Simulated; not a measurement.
A set of 12 reactions (redistribution), with CCSD(T)/CBS values in kJ/mol:

```tsv
reaction	ΔE
`O[SiH2]I` + `B[SiH2][SiH2]Cl` → `O[SiH2][SiH2][SiH2]Cl` + `BI`	-1.1
`C=C([SeH])[SiH2]F` + `B[CH2][GeH2][CH3]` → `B[CH2][GeH2][SeH]` + `C=C(C)[SiH2]F`	-65.9
`[BH2][Zn][S][SiH3]` + `C[CH2][Zn][CH3]` → `[CH3][Zn][S][SiH3]` + `B[CH2][Zn][CH3]`	-121.0
`C=NBC` + `B[SiH2]CS` → `CBCS` + `B[SiH2]N=C`	44.6
`[OH][GeH2][NH][SiH](O)Cl` + `O[Si@H](F)[Si@H](O)F` → `[OH][GeH2][SiH](O)F` + `O[Si@H](F)N[Si@H](O)Cl`	-78.9
`[Cl][Sn][Cl]` + `F[Si](F)(F)I` → `[F][Sn][Cl]` + `F[Si](F)(Cl)I`	79.3
`C[SiH2][SiH](O)Cl` + `[OH][Y]([OH])[F]` → `C[SiH2][SiH](O)O` + `[OH][Y]([F])[Cl]`	-51.3
`[BH2][InH][F]` + `F[SiH2]OC[SiH3]` → `[F][InH][F]` + `B[SiH2]OC[SiH3]`	115.6
`CO[Si]([SiH3])(Cl)Cl` + `C#C[SiH](C)Cl` → `CO[SiH]([SiH3])Cl` + `C#C[Si](C)(Cl)Cl`	9.2
`[CH3][GeH2][SiH2]P` + `C[NH][AlH][Cl]` → `C[NH][GeH2][CH3]` + `P[SiH2][AlH][Cl]`	106.7
`CO[SiH2]S[SiH2]O` + `PS` → `CO[SiH2]P` + `O[SiH2]SS`	108.9
`[SeH][SiH]1BC1` + `[SiH3][SiH2][SeH]` → `[SiH3][SiH]1BC1` + `[SeH][SiH2][SeH]`	-0.8
```

Isolated molecules relaxed with PBE0-D4/def2-TZVP; ΔE leaves out vibrations. CBS: MP2 limit from def2 TZ/QZ plus the TZ coupled-cluster correction, frozen cores. This one scheme is used for every species. Functionals use def2-TZVPP. def2 core potentials past Kr. For Ge, I, In, Se, Sn, Y outer-core shells are correlated without core-valence functions, which leaves a few kJ/mol of doubt a bond. Scalar relativity is left out up to krypton. One conformer a species, not always the lowest. Close contacts that the SMILES don't draw, and that count in the energies: Cl···B 2.28 Å in `B[SiH2][SiH2]Cl`; S···B 2.15 Å in `CBCS`.

(1) Give the mean, mean absolute and largest difference (level minus CCSD(T)/CBS, kJ/mol) for: PBE-D4, r2SCAN-D4, PBE0-D4, ωB97X-V, PBE, r2SCAN, PBE0, SCS-MP2/def2-TZVPP, CCSD/def2-TZVPP, CCSD(T)/def2-TZVPP, HF/def2-QZVPP, MP2/def2-QZVPP, HF/CBS(def2), CCSD/CBS(def2). (An estimate is asked.)

The largest T1 diagnostic in the set is 0.017, for `[F][InH][F]` (customary mark 0.02).

CCSD(T)/CBS is a level of theory with its own doubt, and the functionals carry their triple-zeta basis error, so these figures describe this set and don't rank the functionals.

## Answers

(1) Computed: 
```tsv
level	mean	mean absolute	largest
PBE-D4	-0.4	6.8	-16.8
r2SCAN-D4	-0.2	2.5	-6.8
PBE0-D4	-0.6	3.1	-7.6
ωB97X-V	-0.8	3.1	-7.3
PBE	-0.7	6.8	-14.9
r2SCAN	-0.3	2.6	-6.1
PBE0	-0.9	3.2	-7.6
SCS-MP2/def2-TZVPP	0.8	2.8	7.6
CCSD/def2-TZVPP	0.1	2.8	-8.7
CCSD(T)/def2-TZVPP	0.1	2.3	-5.4
HF/def2-QZVPP	-3.2	11.4	-26.6
MP2/def2-QZVPP	1.3	4.2	-9.5
HF/CBS(def2)	-3.2	11.4	-26.7
CCSD/CBS(def2)	0.0	2.2	-4.1
```

Wall-clock times of runs on species here (3 to 14 atoms): PBE-D4/def2-TZVPP single point (48 runs), 0.6 to 17 s each on 2 to 4 threads, plus one NVIDIA H100 GPU for 4 of the runs; wB97X-V/def2-TZVPP single point (48 runs), 1.7 to 44 s each on 2 to 4 threads, plus one NVIDIA H100 GPU for 4 of the runs; CCSD(T)/def2-QZVPP single point (3 runs), 15 to 47 s each on 2 to 4 threads, plus one NVIDIA H100 GPU for one of the runs; PBE0-D4/def2-TZVP vibrational analysis (34 runs), 7.5 s to 4.2 min each on 2 to 4 threads, plus one NVIDIA H100 GPU for one of the runs. They ran on various AMD EPYC, Arm Neoverse and Intel Xeon processors (where recorded). Some hosts and some GPUs were shared, and the program was a development build.
